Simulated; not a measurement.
The numbers below are computed, except where a source is named.
All-electron atom: neutral darmstadtium in [Rn] 5f14 6d8.5 7s1.5 (fractional occupations, a model configuration). Code: a radial shooting solver on a logarithmic mesh with Libxc functionals. Model: scalar-relativistic Kohn-Sham, r2SCAN, spin-unpolarised, spherical densities, finite nucleus; meta-GGA in the generalised Kohn-Sham scheme; Fermi nuclear charge, rms radius 6.05 fm (estimated from 0.836 A^(1/3) + 0.57 fm).

Local quantities along the radius. ELF = 1/(1 + alpha^2) is the electron localisation function; alpha = (tau - tau_W)/tau_unif compares the Pauli kinetic energy density with that of the uniform gas; -r V(r) is the screened charge that the Kohn-Sham potential presents (atomic units). tau is taken from the large components.

r (bohr)    ELF    alpha  -r V(r)
0.001371  0.999  0.02411    108.8
0.001596  0.999  0.02817    108.7
0.001873  0.999  0.03373    108.4
0.00218   0.998  0.04072    108.1
0.002559  0.997  0.05070    107.8
0.002979  0.996  0.06385    107.5
0.003496  0.993  0.08356    107.0
0.00407   0.988   0.1109    106.5
0.004776  0.977   0.1542    106.0
0.00556   0.955   0.2172    105.4
0.006524  0.907   0.3207    104.7
0.007595  0.817   0.4725    103.8
0.008913  0.666   0.7081    102.8
0.01038   0.501   0.9981    101.7
0.01218   0.374    1.292    100.5
0.01418   0.334    1.413    99.22
0.01664   0.377    1.285    97.66
0.01937   0.489    1.022    96.03
0.02273   0.630   0.7669    94.14
0.02646   0.723   0.6185    92.11
0.03105   0.755   0.5704    89.71
0.03614   0.713   0.6351    87.19
0.04242   0.580   0.8509    84.26
0.04938   0.419    1.177    81.21
0.05795   0.347    1.372    77.70
0.06746   0.424    1.166    74.34
0.07917   0.591   0.8327    70.53
0.09216   0.689   0.6713    66.63
0.1082    0.663   0.7129    62.23
0.1259    0.502   0.9961    57.81
0.1478    0.342    1.389    52.98
0.172     0.395    1.238    48.61
0.2019    0.598   0.8193    44.01
0.235     0.703   0.6502    39.58
0.2758    0.651   0.7322    34.94
0.321     0.440    1.127    30.64
0.3767    0.286    1.578    26.45
0.4386    0.423    1.168    22.86
0.5147    0.625   0.7754    19.27
0.5992    0.641   0.7476    15.97
0.7031    0.549   0.9062    12.81
0.8186    0.459    1.086    10.27
0.9606    0.447    1.112    8.079
1.118     0.498    1.004    6.358
1.312     0.533   0.9360    4.864
1.528     0.515   0.9706    3.716
1.793     0.470    1.062    2.772
2.087     0.433    1.144    2.106
2.449     0.399    1.227    1.591
2.851     0.349    1.365    1.218
3.346     0.263    1.674   0.8835
3.895     0.160    2.287   0.5907
4.571     0.069    3.669   0.4235
5.322     0.022    6.680   0.3230
6.245     0.004    14.93   0.2205
7.27      0.001    38.43   0.1344
8.532     0.000    127.8  0.06736

On this mesh the ELF has minima near r = 0.014, 0.058, 0.15, 0.38, 0.96 bohr, which separate the shells, and maxima near 0.031 (0.75), 0.092 (0.69), 0.23 (0.70), 0.60 (0.64), 1.3 (0.53).

The run behind this took 0.25 s (wall time) on one thread (processor not recorded).
